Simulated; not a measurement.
```yaml
crystal:
  periodic: [false, false, false]
  atoms:
    - {symbol: C, position_ang: [-0.377985, -1.945456, 0.823400]}
    - {symbol: C, position_ang: [-0.145678, -0.484557, 0.874494]}
    - {symbol: C, position_ang: [0.462706, 0.425280, -0.193979]}
    - {symbol: B, position_ang: [-0.175800, 1.439679, -0.932608]}
    - {symbol: F, position_ang: [-0.011528, 1.965519, -1.987192]}
    - {symbol: F, position_ang: [-1.156304, 2.072413, -0.036606]}
    - {symbol: H, position_ang: [0.103004, -2.461718, -0.080963]}
    - {symbol: H, position_ang: [-0.495984, -2.292829, 1.774372]}
    - {symbol: H, position_ang: [0.003285, 0.114369, 1.528346]}
    - {symbol: H, position_ang: [1.848971, 0.587781, 0.021765]}
    - {symbol: H, position_ang: [0.628035, -0.280980, -1.218518]}
basis:
  gaussian: {orbitals: cc-pVTZ-PP, fitting: {mean_field: cc-pVTZ-jkfit}}
hamiltonian: {xc: {name: PBE-QIDH}}
```

```sh
$ dft run in.yaml --threads 4 --pin off --events-out ev --progress --plain --max-ram 10444MiB
```

Problem. How does the program answer? (An estimate is asked.)

Solution. The program gave: The input was rejected before any iteration.
```
Functional definition: PBE-QIDH
Error: <dir> the basis set cc-pVTZ-PP has no functions for C
```
